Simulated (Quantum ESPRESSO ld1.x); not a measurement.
The uranium ion U+, configuration [Rn] 5f3 7s2 (the NIST ground configuration).

Method: Dirac Kohn-Sham, PBEsol, spin-unpolarised, spherical densities, point nucleus; open shells fill j = l - 1/2 first; computed with ld1.x of Quantum ESPRESSO 7.5.

Energy parts (Ry):
| part | energy |
|---|---|
| total | -56151.65 |
| kinetic | 68910.07 |
| electron-nucleus | -145016.96 |
| Hartree | 20898.27 |
| exchange-correlation | -943.02 |

Orbitals (lengths in bohr, moments of r in powers of bohr; r(max) is where P^2 peaks; r(90%) holds 90 % of the orbital's charge):
orbital	occ.	eigenvalue (Ry)	r(max)	r(90%)	<r^2>
1s1/2	2	-8511.52	0.0081	0.0253	0.0002614
2s1/2	2	-1589.98	0.049	0.0894	0.003854
2p1/2	2	-1532.87	0.035	0.0775	0.002657
2p3/2	4	-1251.53	0.044	0.0910	0.003823
3s1/2	2	-401.690	0.137	0.217	0.02494
3p1/2	2	-375.812	0.127	0.209	0.02241
3p3/2	4	-310.990	0.144	0.235	0.02854
3d3/2	4	-270.146	0.112	0.210	0.02142
3d5/2	6	-256.999	0.116	0.217	0.02305
4s1/2	2	-102.691	0.305	0.458	0.1157
4p1/2	2	-91.0521	0.301	0.462	0.1155
4p3/2	4	-74.1460	0.336	0.513	0.1431
4d3/2	4	-55.6496	0.323	0.521	0.1426
4d5/2	6	-52.5422	0.334	0.537	0.1514
4f5/2	6	-28.2304	0.284	0.546	0.1453
4f7/2	8	-27.4209	0.289	0.554	0.1497
5s1/2	2	-23.2085	0.633	0.943	0.4984
5p1/2	2	-18.6963	0.653	0.989	0.5424
5p3/2	4	-14.6927	0.725	1.10	0.6731
5d3/2	4	-8.10863	0.785	1.27	0.8575
5d5/2	6	-7.51630	0.811	1.31	0.9144
5f5/2	3	-0.79821	1.06	2.36	2.605
5f7/2	0	-0.73640	1.07	2.44	2.782
6s1/2	2	-4.03727	1.35	2.09	2.421
6p1/2	2	-2.73379	1.48	2.37	3.041
6p3/2	4	-2.07388	1.67	2.71	3.970
7s1/2	2	-0.73063	3.31	5.27	15.15

The highest occupied level is 7s1/2 at -9.941 eV. The configuration is held as typed, so some empty levels lie below it. The density falls to 0.001 e/bohr^3 at r = 4.98 bohr.

The run behind this needed 3.1 s (wall time) on one thread (processor not recorded).
